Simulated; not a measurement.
Consider the cleavage of the B–Al bond: `CB[BH][AlH][NH2]` + NH₃ → `CBBN` + `[NH2][AlH2]`.

Computed with an electronic-structure code on PBE0-D4/def2-TZVP structures; ΔE is electronic, products minus reactants. CBS: MP2 limit from def2 TZ/QZ plus the TZ coupled-cluster correction, frozen cores. This one scheme is used for every species. DFT in def2-TZVPP. Each species was taken in one conformer, which may not be the lowest. Close contacts that the SMILES don't draw, and that count in the energies: H···B 1.32 Å in `CB[BH][AlH][NH2]`.

`CB[BH][AlH][NH2]`:

Z-matrix (Å, degrees):
```
C
B 1 1.551
H 1 1.094 2 110.2
H 1 1.093 2 110.5 3 -118.4
H 1 1.095 2 113.5 3 120.4
B 2 1.470 1 171.5 3 -103.8
Al 2 2.360 1 109.7 3 -156.0
H 2 1.387 1 119.4 3 -58.8
H 6 1.181 2 171.2 1 133.9
N 7 1.767 2 125.1 1 -110.4
H 7 1.589 2 110.9 1 38.7
H 10 1.007 7 124.9 2 -31.1
H 10 1.007 7 124.7 2 152.7
```

NH₃:

```xyz
4

N     0.139    0.092    0.227
H     0.296   -0.895    0.064
H    -0.860    0.222    0.321
H     0.425    0.581   -0.612
```

`CBBN`:

Cartesian coordinates in Å:
```
C 0.499 1.603 -0.598
B -0.326 0.677 0.353
B -0.620 -0.950 0.079
N 0.122 -2.024 0.563
H 1.025 2.408 -0.078
H -0.259 2.112 -1.216
H 1.181 1.100 -1.287
H -0.873 1.225 1.279
H -1.572 -1.239 -0.608
H -0.111 -2.983 0.366
H 0.934 -1.929 1.148
```

`[NH2][AlH2]`:

Z-matrix (Å, degrees):
```
N
Al 1 1.766
H 1 1.007 2 124.9
H 1 1.007 2 124.9 3 180.0
H 2 1.583 1 117.9 3 -180.0
H 2 1.583 1 117.9 3 0.0
```

```tsv
species	r2SCAN0 energy (Eh)
`CB[BH][AlH][NH2]`	-389.72794
NH₃	-56.54138
`CBBN`	-146.73270
`[NH2][AlH2]`	-299.56683
```

Task: Work out ΔE.

Result: ΔE = (-146.73270) + (-299.56683) − (-389.72794) − (-56.54138) = -0.03021 Eh = -0.82 eV. CCSD(T)/CBS gives -0.82 eV.

Largest T1 diagnostic among the species: 0.012.

In def2-TZVPP, CCSD(T) changes the Hartree–Fock value by +0.89 eV (the triples alone add +0.14 eV) and MP2 changes it by +0.99 eV. The D4 term adds +0.07 eV with B3LYP and +0.04 eV with PBE0; it sums over pairs of atoms, weighted by their polarisabilities, and B3LYP, whose exchange is more repulsive, gets the larger term.

B3LYP here is the variant with VWN-RPA as its local correlation; programs differ in this.

Wall times of runs on species here (4 to 13 atoms): PBE0-D4/def2-TZVPP single point (4 runs), 0.46 to 3.3 s each; PBE0-D4/def2-TZVP relaxation (4 runs), 2.4 to 64 s each; CCSD(T)/def2-TZVPP single point (4 runs), 1.6 s to 2.4 min each; PBE0-D4/def2-TZVP vibrational analysis (4 runs), 7.5 s to 2.9 min each. They ran on 2 to 4 threads of various AMD EPYC and Arm Neoverse processors (where recorded). Some hosts were shared, and the program was a development build.
